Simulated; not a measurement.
Wavefunction ladder for CH$_{6}$O$_{2}$Si$_{2}$ (`[SiH3]C1O[SiH2]O1`)

```xyz
11

Si   -1.7568   -0.2251   -0.1319
C    -0.0259    0.4731   -0.5222
O     0.9125   -0.5809   -0.8306
Si    1.8047   -0.0912    0.4875
O     0.5935    1.0396    0.6535
H    -2.3041   -0.8866   -1.3440
H    -2.6531    0.8858    0.2791
H    -1.6067   -1.2062    0.9716
H    -0.0223    1.2147   -1.3311
H     3.1494    0.4555    0.1797
H     1.9088   -1.0788    1.5883
```

Total charge 0; spin multiplicity 1. All single points use the PBE0-D4/def2-TZVP geometry. Frozen core, restricted reference. CBS rows extrapolate triple and quadruple zeta; past MP2 they add the triple-zeta difference.

```tsv
basis	HF (Eh)	MP2 corr.
def2-TZVPP	-769.09169	-0.87344
def2-QZVPP	-769.11919	-0.94042
```

**Question.** Estimate the CCSD correlation energy and the (T) correction in each basis where they were run (hartree).

**Answer.** 
| basis | CCSD corr. | (T) |
| --- | --- | --- |
| def2-TZVPP | -0.91478 | -0.03535 |
| CBS(def2) | -1.03139 | as TZ |

Wall-clock times of runs on this molecule (11 atoms): PBE0-D4/def2-TZVPP single point, 2.5 s; MP2/def2-QZVPP single point, 19 s; PBE0-D4/def2-TZVP relaxation, 22 s. They ran on 4 threads of Arm Neoverse V2. The hosts were shared, and the program was a development build.
